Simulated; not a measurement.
## Molecular dynamics of CH6AlNO2

Input:

```yaml
crystal:
  periodic: [false, false, false]
  atoms:
    - { symbol: Al, position_ang: [-1.1206, -0.0482, 1.0975] }
    - { symbol: O, position_ang: [0.3691, 0.0195, -0.4914] }
    - { symbol: C, position_ang: [1.6035, -0.0799, -1.124] }
    - { symbol: "N", position_ang: [-1.5697, 1.4329, 0.2621] }
    - { symbol: H, position_ang: [-0.5105, 0.9507, -0.4089] }
    - { symbol: O, position_ang: [-1.1476, -1.2825, 2.1712] }
    - { symbol: H, position_ang: [2.2438, 0.7746, -0.8781] }
    - { symbol: H, position_ang: [1.459, -0.1122, -2.2107] }
    - { symbol: H, position_ang: [2.1132, -0.9978, -0.8126] }
    - { symbol: H, position_ang: [-2.4115, 1.4066, -0.3007] }
    - { symbol: H, position_ang: [-1.0287, -2.0637, 2.6956] }
magnetization:
  spin_polarized: true
basis:
  gaussian: { orbitals: STO-3G }
hamiltonian:
  xc: b3lyp
  dispersion: d4
md:
  timestep: 0.5
  n_steps: 150
  ensemble: nve
  temperature: 1000.0
  initial_velocities: maxwell_boltzmann
  seed: 786036
```

Command:

```bash
$ dft run input.yaml --threads 1 --pin off --max-ram 2048MiB --backend cpu --events-out ev --progress --plain --runs-dir out
```

It starts from a rough guess of a transition structure, not a stationary point.

Output, in part (step lines, the closing report, with atoms numbered from 0):

```
md step     0: t =     0.00 fs  T =  1000.0 K  F+E_penalty+E_count = -13144.17067032 eV  E_kin = 1.163340 eV  conserved = -13143.00733033 eV  (25 SCF iters)
[... lines left out ...]
Total energy: -13145.03923416 eV, -483.0712818278 hartree
Atom 0 at    -0.719552    -0.002133     0.405509 Å, force    -7.707250     3.203220     7.725624 eV/Å
Atom 1 at     0.195157    -0.857451    -0.580605 Å, force     6.606051    -0.506546    -3.447987 eV/Å
Atom 2 at     1.626512    -0.129334    -0.511995 Å, force    -2.970679     1.527733    -0.444538 eV/Å
Atom 3 at    -2.225382     1.557190     1.032861 Å, force     2.051961    -1.806993    -3.022734 eV/Å
Atom 4 at    -2.581112     2.205163     0.142781 Å, force     1.571257    -1.163486     1.699896 eV/Å
Atom 5 at    -0.992482    -0.791074     2.033186 Å, force     2.897551     0.146723    -2.729951 eV/Å
Atom 6 at     2.318562    -0.717345     0.035219 Å, force     1.051936    -1.458338     1.137250 eV/Å
Atom 7 at     1.666354     0.915678    -0.038451 Å, force    -0.615173    -1.189419    -0.060641 eV/Å
Atom 8 at     2.102540     0.094721    -1.478704 Å, force    -0.512252    -0.652231    -0.789059 eV/Å
Atom 9 at    -1.275648     2.024410     1.315991 Å, force    -0.823969     1.220871    -0.052817 eV/Å
Atom 10 at    -1.964591    -0.816535     2.234166 Å, force    -1.549434     0.678466    -0.015043 eV/Å
Dipole moment:     0.431542     0.269401    -0.525627 e Å
```

The steps, from the saved trajectory:

| time (fs) | T (K) | potential energy less start (eV) | conserved less start (meV/atom) |
| --- | --- | --- | --- |
| 0.0 | 1000 | 0.000 | 0.00 |
| 2.5 | 828 | 0.201 | 0.04 |
| 5.0 | 1017 | -0.020 | -0.02 |
| 7.5 | 1416 | -0.484 | 0.00 |
| 10.0 | 1862 | -1.008 | -0.40 |
| 12.5 | 1807 | -0.936 | 0.23 |
| 15.0 | 2335 | -1.558 | -0.43 |
| 17.5 | 2338 | -1.557 | -0.03 |
| 20.0 | 2372 | -1.600 | -0.37 |
| 22.5 | 1960 | -1.113 | 0.41 |
| 25.0 | 2468 | -1.713 | -0.56 |
| 27.5 | 2414 | -1.646 | -0.12 |
| 30.0 | 2291 | -1.506 | -0.41 |
| 32.5 | 2165 | -1.351 | 0.32 |
| 35.0 | 3228 | -2.600 | -0.71 |
| 37.5 | 3492 | -2.898 | 0.06 |
| 40.0 | 3748 | -3.201 | -0.42 |
| 42.5 | 3644 | -3.080 | -0.37 |
| 45.0 | 3328 | -2.710 | -0.16 |
| 47.5 | 2870 | -2.178 | -0.24 |
| 50.0 | 2409 | -1.635 | 0.36 |
| 52.5 | 2851 | -2.157 | -0.39 |
| 55.0 | 3120 | -2.466 | -0.02 |
| 57.5 | 3541 | -2.962 | -0.60 |
| 60.0 | 3301 | -2.680 | -0.28 |
| 62.5 | 2815 | -2.114 | -0.22 |
| 65.0 | 2163 | -1.352 | 0.07 |
| 67.5 | 1974 | -1.135 | -0.15 |
| 70.0 | 2035 | -1.207 | -0.27 |
| 72.5 | 1900 | -1.049 | -0.20 |
| 75.0 | 1746 | -0.868 | -0.08 |

All steps were run. The conserved energy stayed within 0.71 meV per atom of its start (net change -0.084 meV per atom), so the integration is sound. The system heated up, since it started high on the potential surface and ran downhill. A run of 0.075 ps of so small a system gives no equilibrium averages. The orbitals stay closed-shell, which can raise the energy where a bond breaks towards radicals; this wasn't checked here. Limits of this set-up: minimal basis.

The step under study would form O2–H5 and break Al1–O2, N4–H5. These pairs go: O2–H5 1.28 → 4.20 Å, Al1–O2 2.18 → 1.59 Å, N4–H5 1.34 → 1.16 Å. In the last frame they stand as before the step (other bonds may differ from the relaxed reactants and products). It ends as one piece, CH6AlNO2. Pairs count as bonded within 1.25 times the sum of covalent radii (0.12 Å more for H–H).

Last frame:

```xyz
11
Properties=species:S:1:pos:R:3
Al -0.720 -0.002 0.406
O 0.195 -0.858 -0.581
C 1.627 -0.129 -0.512
N -2.225 1.557 1.033
H -2.581 2.205 0.143
O -0.993 -0.791 2.033
H 2.319 -0.717 0.035
H 1.666 0.916 -0.038
H 2.103 0.095 -1.479
H -1.276 2.024 1.316
H -1.965 -0.817 2.234
```

The run took 8.1 min on 1 CPU thread of a shared host.
